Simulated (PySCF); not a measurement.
C₃H₇N, SMILES `NC1CC1`, neutral singlet in the gas phase. 

Z-matrix (Å, degrees):
```
C
H 1 1.0904
N 1 1.4325 2 118.34
H 3 1.0124 1 111.05 2 -59.90
H 3 1.0124 4 107.69 1 -121.79
C 1 1.4953 2 115.78 3 146.16
H 6 1.0825 1 116.31 2 -146.16
H 6 1.0827 7 115.36 1 -145.20
C 1 1.4953 2 115.78 3 -146.16
H 9 1.0825 1 116.31 2 146.16
H 9 1.0827 10 115.36 1 145.20
```
Charge 0, multiplicity 1.

All levels are single points at this geometry (PBE0-D4/def2-TZVP); Pople sets use spherical d functions. Orbital energies aren't observables, and empty levels follow the basis.

B3LYP-D3(BJ)/def2-TZVP in PySCF gives dipole (D) = 1.28.

Estimate the dipole (D) from each of these levels: PBE0-D4/def2-TZVP in PySCF; B3LYP/3-21G in PySCF; SVWN5/6-31G* in PySCF; HF/6-31G* in PySCF; HF/STO-3G in PySCF.


| level | dipole (D) |
|---|---|
| PBE0-D4/def2-TZVP in PySCF | 1.28 |
| B3LYP/3-21G in PySCF | 1.42 |
| SVWN5/6-31G* in PySCF | 1.36 |
| HF/6-31G* in PySCF | 1.41 |
| HF/STO-3G in PySCF | 1.35 |
